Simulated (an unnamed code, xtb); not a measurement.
One start, two levels: Cl3Ge (intended: SMILES [Cl][Ge]([Cl])[Cl]), every atom displaced at random, sigma 0.30 A.

```xyz
4

Cl     1.1481    -0.9878     0.5716
Ge    -0.1826     0.2309     0.4041
Cl    -1.6865     0.1854     0.2871
Cl     0.7209     0.5715    -1.2630
```
Charge 0, spin multiplicity 2.

With GFN2-xTB (xtb 6.7.1) the first stationary point (minimum) lies 1344.8 kJ/mol below the start; the intended bonds are there; point group C3v.

Task: What does PBE0/def2-TZVP, unrestricted as run in the unnamed code give from the same start?

Result: The same connectivity: the first stationary point (not tested (no Hessian)) lies 1337.2 kJ/mol below the start; the intended bonds are there; point group C3v.
Bond lengths (Å): Cl1–Ge2 2.149, Ge2–Cl3 2.149, Ge2–Cl4 2.149; angles (°): Cl1–Ge2–Cl3 108.7, Cl1–Ge2–Cl4 108.7, Cl3–Ge2–Cl4 108.7. GFN2-xTB: This xTB method has no spin polarisation; the multiplicity only sets the occupations.
PBE0: <S²> = 0.75. Bonds are judged by distance (1.2 times the sum of covalent radii, 1.32 for bridging hydrogen, 1.5 where pieces are held stiffly; atoms across a flat four-ring of two O, N, S or halogen bridges, and doubly bridged s-block atoms, are not joined).
